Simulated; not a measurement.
Species: Kr+. Configuration: [Ar] 3d10 4s2 4p4.5 4f0.5 (fractional occupations, a model configuration).

All-electron calculation, scalar-relativistic Kohn-Sham, RPBE, spin-polarised, spherical densities, point nucleus; open shells are filled with parallel spins first. Program: a radial shooting solver on a logarithmic mesh with Libxc functionals.

Energy parts (hartree):
part                       energy
total                 -2789.64280
kinetic                2853.54788
electron-nucleus      -6707.54008
Hartree                1160.55342
exchange-correlation    -96.20402

Orbitals (lengths in bohr, moments of r in powers of bohr; <r^-3> diverges for s and p1/2):
[
 {"orbital": "1s up", "occ.": "1", "eigenvalue (hartree)": "-521.0000", "<r^4>": "0.00001385", "<r^-3>": "-"},
 {"orbital": "1s down", "occ.": "1", "eigenvalue (hartree)": "-520.9957", "<r^4>": "0.00001385", "<r^-3>": "-"},
 {"orbital": "2s up", "occ.": "1", "eigenvalue (hartree)": "-69.15413", "<r^4>": "0.002722", "<r^-3>": "-"},
 {"orbital": "2s down", "occ.": "1", "eigenvalue (hartree)": "-69.15177", "<r^4>": "0.002722", "<r^-3>": "-"},
 {"orbital": "2p up", "occ.": "3", "eigenvalue (hartree)": "-61.20484", "<r^4>": "0.001970", "<r^-3>": "1495"},
 {"orbital": "2p down", "occ.": "3", "eigenvalue (hartree)": "-61.20059", "<r^4>": "0.001970", "<r^-3>": "1495"},
 {"orbital": "3s up", "occ.": "1", "eigenvalue (hartree)": "-10.33050", "<r^4>": "0.1650", "<r^-3>": "-"},
 {"orbital": "3s down", "occ.": "1", "eigenvalue (hartree)": "-10.32546", "<r^4>": "0.1647", "<r^-3>": "-"},
 {"orbital": "3p up", "occ.": "3", "eigenvalue (hartree)": "-7.79926", "<r^4>": "0.1965", "<r^-3>": "221.8"},
 {"orbital": "3p down", "occ.": "3", "eigenvalue (hartree)": "-7.79350", "<r^4>": "0.1958", "<r^-3>": "221.8"},
 {"orbital": "3d up", "occ.": "5", "eigenvalue (hartree)": "-3.61491", "<r^4>": "0.3073", "<r^-3>": "26.92"},
 {"orbital": "3d down", "occ.": "5", "eigenvalue (hartree)": "-3.60758", "<r^4>": "0.3026", "<r^-3>": "26.97"},
 {"orbital": "4s up", "occ.": "1", "eigenvalue (hartree)": "-1.43397", "<r^4>": "10.70", "<r^-3>": "-"},
 {"orbital": "4s down", "occ.": "1", "eigenvalue (hartree)": "-1.37866", "<r^4>": "10.86", "<r^-3>": "-"},
 {"orbital": "4p up", "occ.": "3", "eigenvalue (hartree)": "-0.89149", "<r^4>": "21.53", "<r^-3>": "21.29"},
 {"orbital": "4p down", "occ.": "1.5", "eigenvalue (hartree)": "-0.83738", "<r^4>": "22.85", "<r^-3>": "21.12"},
 {"orbital": "4f up", "occ.": "0.5", "eigenvalue (hartree)": "-0.07905", "<r^4>": "17960", "<r^-3>": "0.002235"}
]

The highest occupied level is 4f up at -2.151 eV. Spin moment in Bohr magnetons: 2. Summed over all electrons, <r^2> = 84.41 bohr^2, which gives a Langevin (diamagnetic) susceptibility term of -66.9 x 10^-6 cm^3/mol. The density falls to 0.001 e/bohr^3 at r = 3.62 bohr.

Empty levels of this run are not shown, since the potential may be unsettled where no density lies.

Run time: the run behind this took 0.46 s of wall time on one thread (processor not recorded).
